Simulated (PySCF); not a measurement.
NICS in rings of unrelated molecules.

Definitions: NICS(0) = −σiso at the ring centroid; NICS(1) = −σiso and NICS(1)zz = −σzz at ±1 Å along the ring normal z. Level: GIAO PBE0/pcSseg-1 (PySCF, non-relativistic, gas phase) on the GFN2-xTB geometries, one conformer each. Atom numbers follow the mapped SMILES.

Problem. Order these rings by mean NICS(1)zz, lowest (most negative) first (ppm).
A. ring Si2–O3–C4–C5–O8 in `[OH:1][Si@@H:2]1[O:3][CH2:4][C@H:5]([O:6][SiH3:7])[O:8]1`
B. ring C6–C7–C8–Si9 in `[CH3:1][C:2](=[S:3])[C:4]#[C:5][C:6]1=[CH:7][CH2:8][SiH2:9]1`
C. ring C4–C5–O6–C7 in `[CH3:1][O:2][CH2:3][CH:4]1[CH2:5][O:6][CH2:7]1`
D. ring C6–C7–S8 in `[CH3:1][N:2]([CH3:3])[C:4](=[O:5])[C@@H:6]1[CH2:7][S:8]1`
E. ring C4–C5–C6–C10 in `[O:1]=[CH:2][O:3][C:4]1=[CH:5][C@@:6]2([SiH3:7])[CH:8]=[CH:9][C@@H:10]12`
F. ring C1–C2–N3–C4–C5–C6 in `[cH:1]1[cH:2][n:3][c:4]2[c:5]([cH:6]1)[NH:7][SiH2:8][S:9]2`
G. ring C2–C3–C4–S5–C6 in `[SiH3:1][c:2]1[cH:3][cH:4][s:5][c:6]1[SiH3:7]`

Solution. G (-28.1), F (-24.1), D (-22.4), A (-5.4), E (-3.4), B (3.1), C (5.0).

```
                           SMILES                                                      ring  NICS(0)  NICS(1)  NICS(1)zz  HOMA  rms pucker (Å)  ring atoms with four or more neighbours
              [SiH3]c1ccsc1[SiH3]         5-membered ring with S; formal bonds all aromatic    -12.0    -11.8      -28.1  0.77            0.00                                        0
             c1cnc2c(c1)N[SiH2]S2         6-membered ring with N; formal bonds all aromatic     -7.7    -10.2      -24.1  0.98            0.00                                        0
             CN(C)C(=O)[C@@H]1CS1           3-membered ring with S; formal bonds all single    -47.5     -8.5      -22.4     –            0.00                                        2
      O[Si@@H]1OC[C@H](O[SiH3])O1  5-membered ring with 2 O and Si; formal bonds all single     -6.9     -2.9       -5.4     –            0.09                                        3
O=COC1=C[C@@]2([SiH3])C=C[C@@H]12    4-membered carbocycle; formal bonds 1 double, 3 single     -8.3     -2.8       -3.4     –            0.01                                        2
            CC(=S)C#CC1=CC[SiH2]1  4-membered ring with Si; formal bonds 1 double, 3 single      0.9     -2.1        3.1     –            0.00                                        2
                        COCC1COC1           4-membered ring with O; formal bonds all single      1.0      1.8        5.0     –            0.01                                        3
```

NICS(0) gives another order. The isotropic NICS(1) gives the same order. HOMA uses Krygowski's 1993 parameters; it is left out where a ring has a four-coordinate atom, a triple bond, no multiple bond or a kind of bond without parameters. NICS(1) and NICS(1)zz are means over the two faces.

Run times: 7 timed runs behind this (PBE0/pcSseg-1 NMR shielding; inputs of 15 to 18 atoms) needed 32 to 85 s of wall time each (median 55 s), on one thread of various Arm Neoverse and Intel Xeon processors. The hosts were shared, so the times are rough.
